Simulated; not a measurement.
`ClC[SiH2][SeH]` + `P[SiH2]Cl` → `P[SiH2][SeH]` + `ClC[SiH2]Cl`  (redistribution)

Computed with an electronic-structure code on PBE0-D4/def2-TZVP structures; ΔE is electronic, products minus reactants. CCSD(T)/CBS is the MP2 limit (def2-TZVPP, def2-QZVPP) plus CCSD(T) − MP2 in def2-TZVPP, frozen cores. DFT in def2-TZVPP. B3LYP here is the variant with VWN-RPA as its local correlation; programs differ in this. For Se outer-core shells are correlated without core-valence functions, which leaves a few kJ/mol of doubt a bond. Scalar relativity is left out up to krypton. One conformer a species, not always the lowest.

Q: Is it downhill or uphill in electronic energy at CCSD(T)/CBS, and by how much? (Estimate.)

A: Computed: Downhill: ΔE = -0.04 eV.

Q: What do these levels give: PBE0-D4, B3LYP-D4, PBE, SCS-MP2/def2-TZVPP, CCSD(T)/def2-TZVPP, MP2/CBS(def2)? (An estimate is asked.)

A: the program gave: PBE0-D4 -0.04, B3LYP-D4 -0.04, PBE -0.03, SCS-MP2/def2-TZVPP -0.04, CCSD(T)/def2-TZVPP -0.04, MP2/CBS(def2) -0.04 eV.

Largest T1 diagnostic among the species: 0.012.

Wall-clock times of runs on species here (7 to 9 atoms): PBE0-D4/def2-TZVPP single point (4 runs), 2.8 to 7.5 s each on 2 to 4 threads; PBE0-D4/def2-TZVP vibrational analysis (3 runs), 77 s to 4 min each on 2 threads. They ran on Arm Neoverse V1 or Intel Xeon Platinum 8259CL. The hosts were shared, and the program was a development build.
